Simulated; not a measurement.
Re II, 74 electrons, occupied as [Xe] 4f14 5d4 6s2 (not the ground configuration). Calculated with a radial shooting solver on a logarithmic mesh with Libxc functionals: scalar-relativistic Kohn-Sham, BLYP, spin-polarised, spherical densities, finite nucleus; open shells are filled with parallel spins first (spin-orbit coupling, left out, can overturn this in heavy ions); Fermi nuclear charge, rms radius 5.3698 fm.

Radial electron density D(r) = 4 pi r^2 rho(r):

r (bohr),D(r) (e/bohr),spin D(r)
0.0007768,5.537,-0.00000659
0.0009116,7.096,-0.00000847
0.001061,8.950,-0.0000107
0.001245,11.38,-0.0000137
0.00145,14.23,-0.0000172
0.001688,17.71,-0.0000216
0.001981,22.15,-0.0000274
0.002306,27.19,-0.0000343
0.002706,33.45,-0.0000435
0.00315,40.33,-0.0000545
0.003697,48.53,-0.0000694
0.004304,57.10,-0.0000879
0.00501,66.20,-0.000113
0.00588,75.92,-0.000149
0.006845,84.75,-0.000197
0.008032,92.88,-0.000269
0.009351,98.76,-0.000368
0.01089,102.2,-0.000505
0.01277,102.8,-0.000698
0.01487,100.7,-0.000921
0.01745,96.61,-0.00115
0.02032,92.78,-0.00123
0.02365,91.20,-0.000892
0.02776,94.21,0.000539
0.03231,102.5,0.00398
0.03792,115.7,0.0116
0.04415,128.8,0.0251
0.0518,137.6,0.0489
0.06031,137.3,0.0828
0.07021,128.3,0.127
0.08239,115.0,0.180
0.09592,107.1,0.222
0.1126,109.9,0.236
0.131,120.1,0.203
0.1525,127.1,0.122
0.179,119.7,0.0192
0.2084,98.73,-0.0322
0.2446,75.38,0.0288
0.2847,65.86,0.199
0.3341,70.85,0.397
0.389,78.14,0.460
0.4528,75.86,0.327
0.5314,61.45,0.0716
0.6186,44.00,-0.0510
0.726,29.82,0.180
0.8451,22.16,0.790
0.9839,17.79,1.61
1.155,13.95,2.38
1.344,10.25,2.74
1.577,6.844,2.63
1.836,4.536,2.18
2.138,3.066,1.57
2.509,2.061,0.952
2.92,1.353,0.497
3.427,0.7743,0.200
3.99,0.3890,0.0620
4.682,0.1532,0.00987
5.451,0.04984,-0.000937
6.345,0.01235,-0.00121
7.446,0.002044,-0.000369
8.669,0.0002587,-0.0000672

D(r) has 4 maxima, at r = 0.0122, 0.0557, 0.155, 0.408 bohr, and minima at 0.0235, 0.0998, 0.289 bohr, inside which lie 1.90, 11.03, 29.92 electrons.

Run time: the run behind this took 0.41 s (wall time) on one thread (processor not recorded).
